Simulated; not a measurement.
Reaction (cleavage of the Si–Ge bond): `F[C@@H]1[O][Ge@H]1[SiH3]` + `NBO` → `OBN[SiH3]` + `F[CH]1[O][GeH2]1`

Program: an electronic-structure code. Geometries: PBE0-D4/def2-TZVP. ΔE: electronic, gas phase. CCSD(T)/CBS adds triple-zeta CCSD(T) − MP2 to the extrapolated MP2 energy (def2 sets, frozen cores). This one scheme is used for every species. DFT in def2-TZVPP. B3LYP here is the variant with VWN-RPA as its local correlation; programs differ in this. For Ge outer-core shells are correlated without core-valence functions, which leaves a few kJ/mol of doubt a bond. Scalar relativity is left out up to krypton. Each species was taken in one conformer, which may not be the lowest.

```
             level  ΔE (kcal/mol)  difference from CCSD(T)/CBS
            PBE-D4            0.1                          4.3
         r2SCAN-D4           -2.7                          1.5
           PBE0-D4           -1.5                          2.7
          B3LYP-D4           -3.4                          0.8
           ωB97X-V           -4.5                         -0.3
           ωB97M-V           -4.8                         -0.6
            B2PLYP           -4.2                          0.0
               PBE            0.3                          4.5
            r2SCAN           -2.6                          1.6
              PBE0           -1.4                          2.8
             B3LYP           -3.0                          1.2
     HF/def2-TZVPP           -8.4                         -4.2
    MP2/def2-TZVPP           -5.3                         -1.1
SCS-MP2/def2-TZVPP           -6.1                         -1.9
   CCSD/def2-TZVPP           -5.1                         -0.9
CCSD(T)/def2-TZVPP           -4.5                         -0.3
     HF/def2-QZVPP           -8.8                         -4.6
    MP2/def2-QZVPP           -5.2                         -1.0
SCS-MP2/def2-QZVPP           -6.1                         -1.9
      HF/CBS(def2)           -8.9                         -4.7
     MP2/CBS(def2)           -4.9                         -0.7
    CCSD/CBS(def2)           -4.8                         -0.6
       CCSD(T)/CBS           -4.2                            0
```

Largest T1 diagnostic among the species: 0.016.

In def2-TZVPP, CCSD(T) changes the Hartree–Fock value by +3.8 kcal/mol (the triples alone add +0.6 kcal/mol) and MP2 changes it by +3.1 kcal/mol. From PBE to PBE0 (25 % exact exchange), in def2-TZVPP and without D4, ΔE moves by −1.7 kcal/mol.

CCSD(T)/CBS has its own doubt, a few kJ/mol and more with outer-core shells, so smaller differences from it don't rank the levels.

Wall-clock times of runs on species here (7 to 10 atoms): PBE-D4/def2-TZVPP single point (4 runs), 1.4 to 2.9 s each; r2SCAN-D4/def2-TZVPP single point (4 runs), 2.2 to 6 s each; B97M-V/def2-TZVPP single point (3 runs), 3.5 to 4.9 s each; wB97M-V/def2-TZVPP single point (4 runs), 5 to 15 s each; MP2/def2-QZVPP single point (3 runs), 14 to 28 s each; PBE0-D4/def2-TZVP vibrational analysis (3 runs), 54 to 93 s each. They ran on 2 to 4 threads of Arm Neoverse V1 or Intel Xeon 6975P-C (where recorded). Some hosts were shared, so the times are rough. The program was a development build.
